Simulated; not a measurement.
Program: an electronic-structure code. Geometries: PBE0-D4/def2-TZVP. ΔE: electronic, gas phase. CCSD(T)/CBS is the MP2 limit (def2-TZVPP, def2-QZVPP) plus CCSD(T) − MP2 in def2-TZVPP, frozen cores. This one scheme is used for every species. Functionals use def2-TZVPP. B3LYP here is the variant with VWN-RPA as its local correlation; programs differ in this. For Ge outer-core shells are correlated without core-valence functions, which leaves a few kJ/mol of doubt a bond. Scalar relativity is left out up to krypton. Each species was taken in one conformer, which may not be the lowest.

Reaction (germylene formation by 1,1-elimination): `B[CH2][GeH2][CH3]` → `BC` + `[CH3][GeH]`

| level | ΔE (kJ/mol) | difference from CCSD(T)/CBS |
| --- | --- | --- |
| PBE-D4 | 169.8 | -4.6 |
| r2SCAN-D4 | 183.5 | 9.1 |
| PBE0-D4 | 179.3 | 4.9 |
| B3LYP-D4 | 152.1 | -22.3 |
| ωB97X-V | 175.4 | 1.0 |
| ωB97M-V | 164.3 | -10.1 |
| B2PLYP | 159.7 | -14.7 |
| PBE | 160.2 | -14.2 |
| r2SCAN | 180.8 | 6.4 |
| PBE0 | 170.8 | -3.6 |
| B3LYP | 136.8 | -37.6 |
| HF/def2-TZVPP | 133.0 | -41.4 |
| MP2/def2-TZVPP | 198.7 | 24.3 |
| SCS-MP2/def2-TZVPP | 180.4 | 6.0 |
| CCSD/def2-TZVPP | 174.7 | 0.3 |
| CCSD(T)/def2-TZVPP | 181.9 | 7.5 |
| HF/def2-QZVPP | 131.2 | -43.2 |
| MP2/def2-QZVPP | 193.8 | 19.4 |
| SCS-MP2/def2-QZVPP | 176.4 | 2.0 |
| HF/CBS(def2) | 131.0 | -43.4 |
| MP2/CBS(def2) | 191.2 | 16.8 |
| CCSD/CBS(def2) | 167.2 | -7.2 |
| CCSD(T)/CBS | 174.4 | 0 |

Largest T1 diagnostic among the species: 0.011.

The D4 term adds +15.2 kJ/mol with B3LYP and +8.5 kJ/mol with PBE0; it sums over pairs of atoms, weighted by their polarisabilities, and B3LYP, whose exchange is more repulsive, gets the larger term. In def2-TZVPP, CCSD(T) changes the Hartree–Fock value by +48.9 kJ/mol (the triples alone add +7.2 kJ/mol) and MP2 changes it by +65.7 kJ/mol.

CCSD(T)/CBS has its own doubt, a few kJ/mol and more with outer-core shells, so smaller differences from it don't rank the levels.

Wall times of runs on species here (6 to 13 atoms): PBE0-D4/def2-TZVPP single point (3 runs), 1.3 to 2.9 s each on 2 to 4 threads; B3LYP-D4/def2-TZVPP single point (3 runs), 2.4 to 4.7 s each on 2 to 4 threads; B97M-V/def2-TZVPP single point (2 runs), 3.1 to 8 s each on 2 threads; wB97M-V/def2-TZVPP single point (3 runs), 3.8 to 11 s each on 2 to 4 threads; CCSD(T)/def2-TZVPP single point (3 runs), 7 s to 3.1 min each on 2 to 4 threads; PBE0-D4/def2-TZVP vibrational analysis (2 runs), 30 to 38 s each on 2 threads. They ran on AMD EPYC 7R13 or Arm Neoverse V2 (where recorded). Some hosts were shared, and the program was a development build.
